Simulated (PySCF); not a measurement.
All values below come from TPSSh-D3(BJ)/def2-TZVP // r2SCAN-D4/def2-SVP (PySCF). All species are isolated molecules in the gas phase. 

Reference species: [Hf(Br)4] (neutral, multiplicity 1).

```json
{
 "mean_distance_from_the_central_atom_to_its_bonded_neighbours": "2.479 Å",
 "LUMO": "-2.83 eV",
 "HOMO": "-8.27 eV",
 "HOMO–LUMO gap": "5.44 eV"
}
```

After one change: the mean distance from the central atom to its bonded neighbours falls by 0.261 Å; the LUMO rises by 1.97 eV; the HOMO rises by 1.58 eV; the HOMO–LUMO gap goes up by 0.39 eV.

### Question
Which change was made? The new species is one of these.
(A) [Hf(CH3)3(Br)]
(B) [Hf(CH3)(Br)3]
(C) [Hf(CH3)4]
(D) [Hf(CH3)2(Br)2]

### Answer
C, [Hf(CH3)4]
